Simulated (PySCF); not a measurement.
Trends in electronic spectra. Method: TDDFT wB97X-D/def2-SVPD, vertical, gas phase, core orbitals frozen in the response (PySCF 2.14.0, density-fitted response routines). Geometries: GFN2-xTB; one conformer of each isolated species. Triplets are in the Tamm–Dancoff approximation. 'Strongest' means the level of largest summed f among the lowest 8 singlets; it needn't be the same kind of state in each. Ions are computed without counter-ions or solvent.

Problem. Rank by computed energy of the strongest computed level, highest first.
A. `[P+](F)(F)(F)F`
B. `Clc1ncns1`
C. `Cl[C@@H]1C[SiH2][SiH2][SiH2]1`
D. `[SiH3]CC1=CC=NC=C1`

Solution. A (13.13 eV), D (7.04 eV), C (6.45 eV), B (5.58 eV).

```
                       SMILES  strongest (eV)  LUMO (eV)  f (strongest)  f (S1)  S1 (eV)  α (au)           S1 mainly
                 F[P+](F)(F)F           13.13      -5.70           0.37   0.000    11.59    20.1  H-2/H-1/H→L (≥87%)
              [SiH3]Cc1ccncc1            7.04       0.99           0.78   0.006     5.16   100.8           H→L (92%)
Cl[C@@H]1C[SiH2][SiH2][SiH2]1            6.45       0.95           0.12   0.006     6.10   117.8         H→L+1 (74%)
                    Clc1ncns1            5.58      -0.09           0.12   0.002     5.32    65.2         H-1→L (95%)
```

H and L stand for HOMO and LUMO. A slash joins orbitals within 0.01 eV of each other, whose weights are summed (≥ marks a lower bound).

- `F[P+](F)(F)F`: Löwdin shares by element: HOMO (one of a set within 0.03 eV) fluorine 100%; LUMO fluorine 50% or more, phosphorus 33% (atoms not listed hold the other 17%).
- `[SiH3]Cc1ccncc1`: Löwdin shares by element: HOMO nitrogen 58%, carbon 26% or more (atoms not listed hold the other 16%); LUMO carbon 42% or more, nitrogen 19% (atoms not listed hold the other 39%).
- `Cl[C@@H]1C[SiH2][SiH2][SiH2]1`: Löwdin shares by element: HOMO silicon 36% or more, chlorine 18%, carbon 14% or more (atoms not listed hold the other 32%); LUMO silicon 62%, hydrogen 7% or more (atoms not listed hold the other 31%).
- `Clc1ncns1`: Löwdin shares by element: HOMO sulfur 26%, nitrogen 20% or more, chlorine 19%, carbon 15% or more (atoms not listed hold the other 20%); LUMO nitrogen 31%, carbon 26% or more, sulfur 24% (atoms not listed hold the other 20%).

Time and hardware: 4 timed runs behind this (TDDFT wB97X-D/def2-SVPD; inputs of 5 to 17 atoms) took 6.4 s to 2 min of wall time each, on one thread of various AMD EPYC and Arm Neoverse processors (where recorded). Some hosts were shared with other jobs.
